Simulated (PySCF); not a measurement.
**Si2GeH8N2**

The system: Si2GeH8N2, a germylene (divalent Ge1, bonded to 2 N); neutral, singlet. The structure, one conformer, was relaxed in the gas phase by PBE0-D3(BJ)/def2-SVP. No frequency run checks that it is a minimum.

SMILES: [NH2][Ge][N]([SiH3])[SiH3]

Coordinates in Å:
```
Ge1     1.174   -1.461    0.530
N2     -0.284   -0.344    0.101
Si3    -1.892   -1.033    0.239
Si4    -0.126    1.292   -0.504
N5      2.525   -0.261    0.292
H6     -2.716   -0.316    1.262
H7     -1.743   -2.463    0.650
H8     -2.629   -0.972   -1.062
H9      0.732    2.122    0.400
H10     0.493    1.328   -1.866
H11    -1.483    1.917   -0.577
H12     2.477    0.737    0.106
H13     3.482   -0.564    0.437
```

Shieldings: GIAO PBE0/pcSseg-1. Shifts are against computed references at the same level: H TMS (σ 31.27 ppm), Si TMS (σ 352.0 ppm). Core levels by delta-SCF with SCAN, pcX-2 on the ionised atom and pcseg-1 elsewhere, spin-free X2C (2p3/2 is the spin-free 2p value less a third of a first-order spin-orbit splitting); from the vacuum level, for chosen atoms.

(1) Give the shieldings and core levels atom by atom.

(2) By CAM-B3LYP/def2-SVPD (TDDFT singlets, Tamm-Dancoff triplets, ionisation by delta-SCF), where does absorption start, and what does vertical ionisation take?

Results:

(1) 
```json
{"atoms": "Ge1", "bonded to": "2 N", "σ (ppm)": "1035.5", "δ (ppm)": "-", "core level (eV)": "-"}
{"atoms": "N2", "bonded to": "1 Ge + 2 Si", "σ (ppm)": "176.2", "δ (ppm)": "-", "core level (eV)": "1s 403.41"}
{"atoms": "Si3", "bonded to": "1 N + 3 H", "σ (ppm)": "398.7", "δ (ppm)": "-46.7", "core level (eV)": "2p3/2 106.82"}
{"atoms": "Si4", "bonded to": "1 N + 3 H", "σ (ppm)": "414.0", "δ (ppm)": "-62.0", "core level (eV)": "2p3/2 106.90"}
{"atoms": "N5", "bonded to": "1 Ge + 2 H", "σ (ppm)": "128.4", "δ (ppm)": "-", "core level (eV)": "1s 404.33"}
{"atoms": "H6 H7 H8", "bonded to": "1 Si", "σ (ppm)": "26.39", "δ (ppm)": "4.87", "core level (eV)": "-"}
{"atoms": "H9 H10 H11", "bonded to": "1 Si", "σ (ppm)": "26.43", "δ (ppm)": "4.84", "core level (eV)": "-"}
{"atoms": "H12", "bonded to": "1 N", "σ (ppm)": "26.52", "δ (ppm)": "4.75", "core level (eV)": "-"}
{"atoms": "H13", "bonded to": "1 N", "σ (ppm)": "26.87", "δ (ppm)": "4.40", "core level (eV)": "-"}
```

Values are those of this one static structure, with the three H of a rotating XH3 group averaged; atoms that internal rotation interchanges would show their mean in an NMR spectrum.

(2) The lowest singlet lies at 4.87 eV (f 0.060), the strongest of the first 6 at 6.64 eV (f 0.218), the lowest triplet at 3.40 eV; vertical ionisation takes 9.18 eV.

Shieldings and excitations lack spin-orbit coupling, which matters at and next to atoms heavier than Zn.

The 3 runs behind this took 3.9 min in all, one thread each of Arm Neoverse V1 on a shared host, launched as `OMP_NUM_THREADS=1 python cluster_run.py task.json out`.
